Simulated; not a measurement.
Input (wB97X-V/def2-TZVPD):

Input:
```yaml
crystal:
  periodic: [false, false, false]
  atoms:
    - {symbol: N, position_ang: [-0.00000000, -0.00000000, -0.90472069]}
    - {symbol: P, position_ang: [0.00000000, 0.00000000, 0.55016401]}
    - {symbol: H, position_ang: [-0.00000000, -0.00000000, -1.91941528]}
basis:
  gaussian:
    orbitals: def2-TZVPD
hamiltonian:
  xc: {name: wB97X-V}
total_charge: 1
magnetization: {spin_polarized: true, initial_magnetization: 2}
```

End of the output:

```
WARN dft: RAYON_NUM_THREADS=1 ignored (pool sized by the plan → 1); use --threads N
Functional definition: wB97X-V
integrals: 0.03 GiB planned
508 factors; their error is unknown
integrals: 0.06 GiB planned
145 factors; integrals over basis functions are off by at most 4.3e-5 eV
mean field: 0.34 GiB planned
mean field evaluation 1: about -10762.9987 eV, gradient 6.3e1 eV
mean field evaluation 2: about -10737.2964 eV, gradient 8.9e1 eV
mean field evaluation 4: about -10778.4291 eV, gradient 2.5e0 eV
mean field evaluation 8: about -10778.4869 eV, gradient 2.1e-1 eV
mean field evaluation 16: about -10778.5062 eV, gradient 7.5e-4 eV
mean field evaluation 32: about -10780.1909 eV, gradient 1.1e-4 eV
mean field -10780.19089797 eV, -396.1647084246 hartree, gradient 5.3e-5 eV, S^2 2.009255; 3 other end points of the search recorded, 0 dependent functions left out
reference -10780.19089777 eV, -396.1647084174 hartree; 12, 10 occupied and 77, 79 virtual orbitals, 508 factors
Total energy: -10780.19089777 eV, -396.1647084174 hartree
```
